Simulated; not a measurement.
System: CH$_{4}$BO$_{2}$ (charge 0, doublet). It need not be the lowest isomer of its formula. 
Geometry from a B3LYP-D3(BJ)/def2-TZVP optimisation:
```xyz
8

B      0.8492     0.4110     0.2236
O      1.1812     0.2729    -1.0605
O     -0.3079     0.0478     0.8223
C     -1.3501    -0.5644     0.0532
H      1.7352     0.9283     0.8630
H     -1.0044    -1.5003    -0.3893
H     -2.1738    -0.7675     0.7337
H     -1.6893     0.1052    -0.7391
```
Charge 0, spin multiplicity 2.

Basis-set convergence of Hartree-Fock and MP2 correlation energies (hartree) with the program. Valence correlation only, unless marked. Open shells are spin-unrestricted. Spin-orbit coupling is left out. No relativistic terms.

```
basis    functions       E(HF)  E(corr, MP2)
-------  ---------  ----------  ------------
cc-pVDZ         76  -214.65907      -0.54777
cc-pVTZ        176  -214.72931      -0.69476
cc-pVQZ        340  -214.74523      -0.74774
cc-pV5Z        584  -214.74909      -0.76890
```

Extrapolating the two largest sets (X = 4 and 5) as X^-3: E(corr) = (125·(-0.76890) - 64·(-0.74774))/61 = -0.7911 Eh, an estimate of the basis-set limit. The largest set recovers 97.2 % of it, the smallest 69.2 %.
